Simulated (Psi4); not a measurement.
C5H7O2, charge -1, singlet, geometry from GFN2-xTB (a state made from the parent by changing its charge) (a gas-phase anion, which may not be bound at this level). Base run: PBE0/STO-3G run with Psi4 1.11.

The Psi4 input:
```
memory 2 GB

molecule mol {
-1 1
C     2.533114    0.469340    0.315377
C     1.235217   -0.287259   -0.073214
O     1.352484   -1.415002   -0.564172
C     0.070106    0.447527    0.199846
C    -1.267587    0.080629   -0.019059
C    -2.275345    1.176137    0.419421
O    -1.724950   -0.962650   -0.497584
H     3.399270   -0.147562    0.081307
H     2.533744    0.695163    1.381333
H     2.603309    1.406508   -0.236028
H     0.223966    1.429695    0.638440
H    -2.165861    1.385959    1.483022
H    -3.291438    0.835907    0.226079
H    -2.096297    2.097304   -0.134339
}

set {
  basis sto-3g
  reference rks
}

energy('pbe0')
print_variables()
```

The base run was repeated with changes; each row names its change, and settings that it needs were set with it.

```csv
change,ΔE vs base (mEh),point group used,SCF cycles
base,0.000,c1,8
molecule keys = no_reorient,0.000,c1,8
molecule keys = symmetry c1,0.000,c1,8
jitter_ang = 0.002,0.837,c1,9
"molecule keys = symmetry c1, no_reorient, no_com",0.000,c1,8
```

A gas-phase anion may not be bound at this level; its values then depend on the basis.
